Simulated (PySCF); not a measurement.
Spectrum to structure. Method used: PySCF, TDDFT B3LYP/def2-SVPD, vertical, gas phase, core orbitals frozen in the response. Geometries: PBE0-D3(BJ)/def2-SVP, one conformer each. Relativistic effects are left out although some hold elements past zinc.

```tsv
state	E (eV)	f	main configurations (H = HOMO, L = LUMO)
S1	6.19	0.348	H→L (78%)
S2	6.29	0.0034	H→L+1 (72%), H→L+3 (23%)
S3	6.39	0.050	H→L+2 (78%)
S4	6.53	0.046	H-1→L (91%)
S5	6.58	0.023	H→L+3 (64%), H→L+1 (14%), H→L+2 (8%)
S6	6.73	0.013	H→L+4 (93%)
S7	6.97	0.0070	H-1→L+1 (85%)
S8	6.99	0.040	H-2→L (74%)
S9	7.12	0.0059	H→L+5 (65%), H-1→L+2 (21%)
S10	7.20	0.086	H-1→L+2 (37%), H-1→L+3 (23%), H→L+5 (13%)
```

Triplets computed (Tamm–Dancoff): 4.19, 6.11, 6.19, 6.26 eV.

Question: Which structure fits? All have the formula C7H14Ge.
A. `[CH2]1C[C@@H](C2CC2)[CH2][GeH2]1`
B. `CC(C)(C)CC#[C][GeH3]`
C. `C=C[CH2][Ge@H]1[CH2][C@@H](C)[CH2]1`

Answer: C. Its S1 lies at 6.19 eV; the nearest of the others has S1 at 5.91 eV. S1 is HOMO→LUMO (78%). Löwdin shares by element: HOMO carbon 64% or more, germanium 9% (atoms not listed hold the other 27%); LUMO carbon 66% or more, germanium 7% (atoms not listed hold the other 27%). At the same level the other candidates give, for their lowest levels:
- `[CH2]1C[C@@H](C2CC2)[CH2][GeH2]1`: 6.96 eV (f 0.001); 7.24 eV (f 0.037); 7.28 eV (f 0.014); 7.42 eV (f 0.030); 7.49 eV (f 0.013); T1 6.71 eV; HOMO -7.55, LUMO 0.27 eV
- `CC(C)(C)CC#[C][GeH3]`: 5.91 eV (f 0.000); 6.09 eV (f 0.003); 6.11 eV (f 0.000); 6.50 eV (f 0.000); 6.52 eV (f 0.005); T1 4.97 eV; HOMO -7.29, LUMO -0.01 eV

Shape of the structure used: `[CH2:1]=[CH:2][CH2:3][Ge@H:4]1[CH2:5][C@@H:6]([CH3:7])[CH2:8]1`: C1–C2–C3–Ge4 102°, C2–C3–Ge4–C5 -167°.

Without π bonds the low states are Rydberg-like; a valence basis with one diffuse set may place them up to an eV too high.

Run times: 3 timed runs behind this (TDDFT B3LYP/def2-SVPD; inputs of 22 atoms) took 9.9 to 16 min of wall time each, on one thread of Arm Neoverse N1 or Arm Neoverse V1. The hosts were shared with other jobs, which can slow a run.
